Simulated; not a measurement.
```yaml
crystal:
  periodic: [false, false, false]
  atoms:
    - {symbol: Sr, position_ang: [-0.252143, -0.328944, -0.378629]}
    - {symbol: Sr, position_ang: [1.321207, -3.386299, 0.770780]}
    - {symbol: Sr, position_ang: [3.377472, -1.575327, -1.692284]}
    - {symbol: Sr, position_ang: [-2.007832, -3.235303, -1.886189]}
    - {symbol: Sr, position_ang: [-4.067706, -1.731660, 0.993160]}
    - {symbol: Sr, position_ang: [-5.766128, -0.335176, -2.263803]}
    - {symbol: S, position_ang: [2.283128, -0.735201, 0.758089]}
    - {symbol: S, position_ang: [-1.474808, -2.762833, 0.982070]}
    - {symbol: S, position_ang: [0.723337, -2.564092, -2.060005]}
    - {symbol: S, position_ang: [-4.884762, -2.928849, -1.476364]}
    - {symbol: S, position_ang: [-3.045164, -0.414916, -1.441825]}
basis:
  gaussian: {orbitals: def2-TZVP, initial_orbitals: start.molden}
total_charge: 1
magnetization: {spin_polarized: true, initial_magnetization: 3}
hamiltonian: {xc: {name: wB97X-V}}
scf: {omitted_lower_state_checks: [starts]}
output: {orbitals: {seedname: orbitals}}
```

The file start.molden holds the orbitals of an earlier run on this structure, at another level or in another basis.

```sh
$ dft run in.yaml --threads 4 --pin off --events-out ev --progress --plain --max-ram 6963MiB
```

**Question.** Does this run fit into the memory that it is given?

**Answer.** No. It has 383 basis functions, and the program plans for 10 GiB where 7 GiB are given.

Run time: the wB97X-V/def2-TZVP single point behind this (11 atoms in its input) lasted 25 s of wall time on 4 threads of Intel Xeon at 2.5 GHz. The host was shared, and the program was a development build.
